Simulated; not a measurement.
One start relaxed at several levels (unnamed code in def2-TZVP; the program runs unrestricted): [TiCl4]+, multiplicity 4.

```xyz
5

Ti    -0.0021    -0.0067    -0.0056
Cl     1.6875    -0.5228    -1.1380
Cl     0.5738     0.4761     1.9919
Cl    -0.9244     1.6549    -0.8851
Cl    -1.3349    -1.6016     0.0369
```
Charge +1, spin multiplicity 4.

Bonds are judged by distance (1.2 times the sum of covalent radii, 1.32 for bridging hydrogen, 1.5 where pieces are held stiffly; atoms across a flat four-ring of two O, N, S or halogen bridges, and doubly bridged s-block atoms, are not joined).

The multiplicity alone is fixed; the levels may sit in different spatial states.

```json
[
 {"level": "PBE", "first stationary point": "minimum", "lowering from it (kcal/mol)": "0.0", "final structure": "same bonds, four-coordinate with largest angles of 140° and 140°", "point group": "D2", "Cl–Ti bonds (Å)": "2.298", "lowest mode (cm⁻¹)": "31", "rough cost (core-s, shared machine)": "700"},
 {"level": "r2SCAN", "first stationary point": "minimum", "lowering from it (kcal/mol)": "0.0", "final structure": "same bonds, four-coordinate with largest angles of 140° and 140°, with a short Cl···Cl contact of 2.73 Å", "point group": "D2", "Cl–Ti bonds (Å)": "2.294", "lowest mode (cm⁻¹)": "25", "rough cost (core-s, shared machine)": "2000"},
 {"level": "B3LYP (VWN5)", "first stationary point": "very flat minimum (lowest mode 19 cm⁻¹; its symmetry is not resolved)", "lowering from it (kcal/mol)": "0.0", "final structure": "same bonds, four-coordinate with largest angles of 130° and 130°, with a short Cl···Cl contact of 2.75 Å", "point group": "D2d", "Cl–Ti bonds (Å)": "2.312", "lowest mode (cm⁻¹)": "19", "rough cost (core-s, shared machine)": "2000"},
 {"level": "PBE0", "first stationary point": "minimum", "lowering from it (kcal/mol)": "0.0", "final structure": "same bonds, four-coordinate with largest angles of 131° and 131°, with a short Cl···Cl contact of 2.67 Å", "point group": "D2d", "Cl–Ti bonds (Å)": "2.294", "lowest mode (cm⁻¹)": "26", "rough cost (core-s, shared machine)": "1000"}
]
```

PBE: At this level the state lies 66.2 kcal/mol above the end found at multiplicity 2.
PBE, r2SCAN, B3LYP (VWN5): At the end point <S²> = 3.76.
r2SCAN: At this level the state lies 61.7 kcal/mol above the end found at multiplicity 2.
B3LYP (VWN5): At this level the state lies 54.7 kcal/mol above the end found at multiplicity 2.
PBE0: At this level the state lies 54.0 kcal/mol above the end found at multiplicity 2.
PBE0: At the end point <S²> = 3.77.
